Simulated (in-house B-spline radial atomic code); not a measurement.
Checks on a self-consistent run for the dubnium ion Db⁸⁺, [Kr] (4d3/2)4 (4d5/2)5 4f14 5s2 5p6 5d10 5f12 6s2 6p6. Level of theory: Dirac-Hartree-Fock, average of the jj configuration, Fermi nucleus of rms radius 5.95995 fm; calculated with a B-spline radial code for spherical atoms.

```json
{"orbital": "1s1/2", "q": "2", "ε (Eh)": "-5960.89615", "<1/r>": "159.103", "<r²>": "0.000175787", "small-component weight": "0.17484"}
{"orbital": "2s1/2", "q": "2", "ε (Eh)": "-1187.35961", "<1/r>": "41.6508", "<r²>": "0.00252647", "small-component weight": "0.042432"}
{"orbital": "2p1/2", "q": "2", "ε (Eh)": "-1150.40589", "<1/r>": "41.7866", "<r²>": "0.00167858", "small-component weight": "0.042776"}
{"orbital": "2p3/2", "q": "4", "ε (Eh)": "-871.87338", "<1/r>": "26.6012", "<r²>": "0.00282728", "small-component weight": "0.033834"}
{"orbital": "3s1/2", "q": "2", "ε (Eh)": "-319.93917", "<1/r>": "14.8469", "<r²>": "0.0164914", "small-component weight": "0.014836"}
{"orbital": "3p1/2", "q": "2", "ε (Eh)": "-302.83196", "<1/r>": "14.7877", "<r²>": "0.0145873", "small-component weight": "0.014841"}
{"orbital": "3p3/2", "q": "4", "ε (Eh)": "-235.90728", "<1/r>": "10.7609", "<r²>": "0.0205346", "small-component weight": "0.01222"}
{"orbital": "3d3/2", "q": "4", "ε (Eh)": "-209.74258", "<1/r>": "10.6412", "<r²>": "0.0151876", "small-component weight": "0.012074"}
{"orbital": "3d5/2", "q": "6", "ε (Eh)": "-197.43907", "<1/r>": "9.9504", "<r²>": "0.0167674", "small-component weight": "0.011462"}
{"orbital": "4s1/2", "q": "2", "ε (Eh)": "-93.53569", "<1/r>": "6.35391", "<r²>": "0.0743808", "small-component weight": "0.0056549"}
{"orbital": "4p1/2", "q": "2", "ε (Eh)": "-85.48221", "<1/r>": "6.25322", "<r²>": "0.0729105", "small-component weight": "0.0055642"}
{"orbital": "4p3/2", "q": "4", "ε (Eh)": "-66.49078", "<1/r>": "4.91008", "<r²>": "0.0968378", "small-component weight": "0.0046122"}
{"orbital": "4d3/2", "q": "4", "ε (Eh)": "-54.01271", "<1/r>": "4.73598", "<r²>": "0.0930841", "small-component weight": "0.0043781"}
{"orbital": "4d5/2", "q": "5", "ε (Eh)": "-50.72413", "<1/r>": "4.48137", "<r²>": "0.1013", "small-component weight": "0.0041359"}
{"orbital": "4f5/2", "q": "6", "ε (Eh)": "-34.15941", "<1/r>": "4.25864", "<r²>": "0.0879691", "small-component weight": "0.0037857"}
{"orbital": "4f7/2", "q": "8", "ε (Eh)": "-33.13538", "<1/r>": "4.16999", "<r²>": "0.0911094", "small-component weight": "0.0036965"}
{"orbital": "5s1/2", "q": "2", "ε (Eh)": "-26.76239", "<1/r>": "2.89629", "<r²>": "0.297052", "small-component weight": "0.0020155"}
{"orbital": "5p1/2", "q": "2", "ε (Eh)": "-23.21296", "<1/r>": "2.78946", "<r²>": "0.312713", "small-component weight": "0.0019141"}
{"orbital": "5p3/2", "q": "4", "ε (Eh)": "-18.05651", "<1/r>": "2.28318", "<r²>": "0.410945", "small-component weight": "0.0015507"}
{"orbital": "5d3/2", "q": "4", "ε (Eh)": "-12.76812", "<1/r>": "2.07509", "<r²>": "0.4778", "small-component weight": "0.0013245"}
{"orbital": "5d5/2", "q": "6", "ε (Eh)": "-11.96577", "<1/r>": "1.99432", "<r²>": "0.514712", "small-component weight": "0.0012711"}
{"orbital": "5f5/2", "q": "5.1429", "ε (Eh)": "-5.82886", "<1/r>": "1.60727", "<r²>": "0.751953", "small-component weight": "0.00086168"}
{"orbital": "5f7/2", "q": "6.8571", "ε (Eh)": "-5.67715", "<1/r>": "1.56915", "<r²>": "0.78464", "small-component weight": "0.00082872"}
{"orbital": "6s1/2", "q": "2", "ε (Eh)": "-7.80391", "<1/r>": "1.28959", "<r²>": "1.26601", "small-component weight": "0.00058115"}
{"orbital": "6p1/2", "q": "2", "ε (Eh)": "-6.46619", "<1/r>": "1.20237", "<r²>": "1.43469", "small-component weight": "0.00051991"}
{"orbital": "6p3/2", "q": "4", "ε (Eh)": "-5.32325", "<1/r>": "0.993982", "<r²>": "1.92034", "small-component weight": "0.00039097"}
```

Electron-electron repulsion V_ee = 13363.4057 hartree.

Problem. What total energy follows from the eigenvalues?

Solution. The eigenvalues count the repulsion twice, so E = Σqε - V_ee = -26275.086 - 13363.406 = -39638.492 hartree; the run printed -39638.492.

Problem. Does the Dirac virial theorem hold?

Solution. For a point nucleus E = -2c²Σq·w, with w the small-component weight. Here Σq·w = 1.053 and c = 137.0360, so the ratio E/(-2c²Σq·w) is 1.002324; the finite nucleus accounts for the departure from 1.

Problem. What diamagnetic shielding (Lamb formula) and susceptibility (Langevin formula) do the radii give?

Solution. σ = (α²/3)Σq<1/r> = 1009.94/(3·137.036²) = 17927 ppm, and χ = -0.79199×10⁻⁶·Σq<r²> = -26.4×10⁻⁶ cm³/mol with Σq<r²> = 33.336 bohr². Both are non-relativistic formulas without the paramagnetism of open shells; for so heavy an element the full relativistic shielding is larger by tens of per cent and can be twice as large.

The calculation behind this took 0.75 s of wall time on one thread (processor not recorded).
